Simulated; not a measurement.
The uranium ion U4+, 88 electrons, occupied as [Rn] 5f2.

Method: Dirac Kohn-Sham, LDA (Slater exchange, Perdew-Wang correlation), spin-unpolarised, spherical densities, finite nucleus; open shells fill j = l - 1/2 first; Fermi nuclear charge, rms radius 5.8571 fm; computed with a radial shooting solver on a logarithmic mesh with Libxc functionals.

Energy parts (eV):
part                       energy
total                  -763232.77
kinetic                 932941.26
electron-nucleus      -1965085.08
Hartree                 281509.78
exchange-correlation    -12598.73

Orbitals (lengths in bohr, moments of r in powers of bohr):
| orbital | occ. | eigenvalue (eV) | <r> | <1/r> |
|---|---|---|---|---|
| 1s1/2 | 2 | -115598.9 | 0.01367 | 122.3 |
| 2s1/2 | 2 | -21624.66 | 0.05659 | 30.94 |
| 2p1/2 | 2 | -20882.31 | 0.04578 | 30.94 |
| 2p3/2 | 4 | -17059.65 | 0.05600 | 22.78 |
| 3s1/2 | 2 | -5487.520 | 0.1473 | 11.26 |
| 3p1/2 | 2 | -5143.836 | 0.1383 | 11.18 |
| 3p3/2 | 4 | -4263.289 | 0.1567 | 9.026 |
| 3d3/2 | 4 | -3707.982 | 0.1351 | 8.932 |
| 3d5/2 | 6 | -3529.113 | 0.1405 | 8.497 |
| 4s1/2 | 2 | -1425.838 | 0.3203 | 4.830 |
| 4p1/2 | 2 | -1270.001 | 0.3184 | 4.726 |
| 4p3/2 | 4 | -1040.156 | 0.3551 | 3.980 |
| 4d3/2 | 4 | -788.9186 | 0.3518 | 3.802 |
| 4d5/2 | 6 | -746.6151 | 0.3628 | 3.649 |
| 4f5/2 | 6 | -416.1730 | 0.3520 | 3.383 |
| 4f7/2 | 8 | -405.1491 | 0.3575 | 3.325 |
| 5s1/2 | 2 | -346.8629 | 0.6674 | 2.147 |
| 5p1/2 | 2 | -286.0234 | 0.6938 | 2.038 |
| 5p3/2 | 4 | -231.2074 | 0.7730 | 1.761 |
| 5d3/2 | 4 | -141.4780 | 0.8651 | 1.540 |
| 5d5/2 | 6 | -133.3113 | 0.8929 | 1.483 |
| 5f5/2 | 2 | -40.2333 | 1.317 | 0.9933 |
| 5f7/2 | 0 | -39.2571 | 1.344 | 0.9727 |
| 6s1/2 | 2 | -83.9793 | 1.445 | 0.9237 |
| 6p1/2 | 2 | -65.6749 | 1.591 | 0.8297 |
| 6p3/2 | 4 | -55.7071 | 1.786 | 0.7237 |
| 6d3/2 | 0 | -33.4041 | 2.301 | 0.5521 |
| 6d5/2 | 0 | -32.3510 | 2.368 | 0.5351 |
| 7s1/2 | 0 | -30.4036 | 3.019 | 0.4284 |

The highest occupied level is 5f5/2 at -40.233 eV. For comparison, the ionisation energy in NIST's Atomic Spectra Database is 46 eV (theoretical). In exact Kohn-Sham theory the highest level is minus the ionisation energy, but local and semilocal functionals leave it too shallow, through self-interaction and a potential that decays too fast; potentials with the right tail come closer.

Beside tabulated values, note that spin-unpolarised runs miss the spin-polarisation part of the exchange energy of open shells.

The run behind this took 0.19 s on one thread (processor not recorded).
